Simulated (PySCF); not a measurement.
C$_{5}$H$_{5}$ (SMILES [C]1=CCC=C1), doublet, at a GFN2-xTB geometry; M062X/6-31G, C-PCM(acetonitrile) in PySCF.

PySCF was given this input:
```python
from pyscf import gto, scf, dft, solvent

mol = gto.M(
    atom='''
C     0.63247678    1.00549904   -0.40434243
C    -0.64758030    1.06107182   -0.07148220
C    -1.05207362   -0.33036410    0.36090121
C     0.21810207   -1.11111415    0.19911263
C     1.19508834   -0.30933061   -0.25098041
H    -1.32268032    1.89341165   -0.08241413
H    -1.40418739   -0.33547311    1.39418448
H    -1.85338050   -0.72164903   -0.26877166
H     0.28980939   -2.16028924    0.42338536
H     2.21435925   -0.57057233   -0.46563683
''',
    basis='6-31g',
    spin=1,
    verbose=4,
)

mf = dft.UKS(mol)
mf.xc = 'm062x'
mf = mf.PCM()
mf.with_solvent.method = 'C-PCM'
mf.with_solvent.eps = 35.688
mf.kernel()
```

Question: Predict the main parts of the log of this PySCF run.

Answer: 
```
PySCF version 2.14.0

[INPUT] verbose = 4
[INPUT] num. atoms = 10
[INPUT] num. electrons = 35
[INPUT] charge = 0
[INPUT] spin (= nelec alpha-beta = 2S) = 1
[INPUT] symmetry False subgroup None
[INPUT] Mole.unit = angstrom
[INPUT] Symbol           X                Y                Z      unit          X                Y                Z       unit  Magmom
[...]
nuclear repulsion = 149.336314431211
number of shells = 35
number of NR pGTOs = 130
number of NR cGTOs = 55
basis = 6-31g
ecp = {}

******** <class 'pyscf.solvent._attach_solvent.PCMUKS'> ********
method = PCMUKS
initial guess = minao
damping factor = 0
level_shift factor = 0
DIIS = <class 'pyscf.scf.diis.CDIIS'>
diis_start_cycle = 1
diis_space = 8
diis_damp = 0
SCF conv_tol = 1e-09
SCF conv_tol_grad = None
SCF max_cycles = 50
direct_scf = True
direct_scf_tol = 1e-13
number electrons alpha = 18  beta = 17
XC library pyscf.dft.libxc version 7.1.2
    S. Lehtola, C. Steigemann, M. J. T. Oliveira, and M. A. L. Marques,  SoftwareX 7, 1–5 (2018)
XC functionals = m062x
    Y. Zhao and D. G. Truhlar,  Theor. Chem. Acc. 120, 215 (2008)
    Y. Zhao and D. G. Truhlar,  Theor. Chem. Acc. 120, 215 (2008)
radial grids:
    Treutler-Ahlrichs [JCP 102, 346 (1995); DOI:10.1063/1.469408] (M4) radial grids

becke partition: Becke, JCP 88, 2547 (1988); DOI:10.1063/1.454033
pruning grids: <function nwchem_prune>
grids dens level: 3
symmetrized grids: False
atomic radii adjust function: <function treutler_atomic_radii_adjust>
small_rho_cutoff = 0
******** <class 'pyscf.solvent.pcm.PCM'> (In testing) ********

WARN: PCM is an experimental feature. It is still in testing.
Features and APIs may be changed in the future.

lebedev_order = 29 (302 grids per sphere)
eps = 35.688
frozen = False
Set gradient conv threshold to 3.16228e-05
tot grids = 119632
PCM E_diel = -0.000224954775401013
Solvent Energy = -0.000224954775401013
init E= -194.371598837636

PCM E_diel = -0.00676825742936329
Solvent Energy = -0.00676825742936329
cycle= 1 E= -193.249493761745  delta_E= 1.12  |g|= 0.15  |ddm|= 2.19
PCM E_diel = -0.00435953236923313
Solvent Energy = -0.00435953236923313
cycle= 2 E= -193.269034320591  delta_E= -0.0195  |g|= 0.0685  |ddm|= 0.377
PCM E_diel = -0.00461843925737615
Solvent Energy = -0.00461843925737615
cycle= 3 E= -193.272300683244  delta_E= -0.00327  |g|= 0.036  |ddm|= 0.108
PCM E_diel = -0.00462006812433904
Solvent Energy = -0.00462006812433904
cycle= 4 E= -193.273375998501  delta_E= -0.00108  |g|= 0.0145  |ddm|= 0.064
PCM E_diel = -0.00437700371208652
Solvent Energy = -0.00437700371208652
cycle= 5 E= -193.273586148844  delta_E= -0.00021  |g|= 0.00571  |ddm|= 0.0218
PCM E_diel = -0.00435980155699836
Solvent Energy = -0.00435980155699836
cycle= 6 E= -193.273666167497  delta_E= -8e-05  |g|= 0.0021  |ddm|= 0.0183
PCM E_diel = -0.00434954538547356
Solvent Energy = -0.00434954538547356
cycle= 7 E= -193.273677912414  delta_E= -1.17e-05  |g|= 0.0013  |ddm|= 0.00571
PCM E_diel = -0.00434588965530583
Solvent Energy = -0.00434588965530583
cycle= 8 E= -193.27368459278  delta_E= -6.68e-06  |g|= 0.000629  |ddm|= 0.00518
PCM E_diel = -0.00433885785584425
Solvent Energy = -0.00433885785584425
cycle= 9 E= -193.273686544961  delta_E= -1.95e-06  |g|= 0.000431  |ddm|= 0.00337
PCM E_diel = -0.00434201579321074
Solvent Energy = -0.00434201579321074
cycle= 10 E= -193.273686895637  delta_E= -3.51e-07  |g|= 0.000101  |ddm|= 0.0014
PCM E_diel = -0.00434212359522508
Solvent Energy = -0.00434212359522508
cycle= 11 E= -193.273686940731  delta_E= -4.51e-08  |g|= 4.15e-05  |ddm|= 0.000505
PCM E_diel = -0.00434211984360479
Solvent Energy = -0.00434211984360479
cycle= 12 E= -193.27368694825  delta_E= -7.52e-09  |g|= 2.02e-05  |ddm|= 0.000198
PCM E_diel = -0.00434209624416634
Solvent Energy = -0.00434209624416634
cycle= 13 E= -193.273686948954  delta_E= -7.05e-10  |g|= 7.58e-06  |ddm|= 5.53e-05
PCM E_diel = -0.00434203698163902
Solvent Energy = -0.00434203698163902
Extra cycle  E= -193.273686949002  delta_E= -4.76e-11  |g|= 6.35e-06  |ddm|= 1.76e-05
converged SCF energy = -193.273686949002  <S^2> = 0.76309243  2S+1 = 2.0130499
```
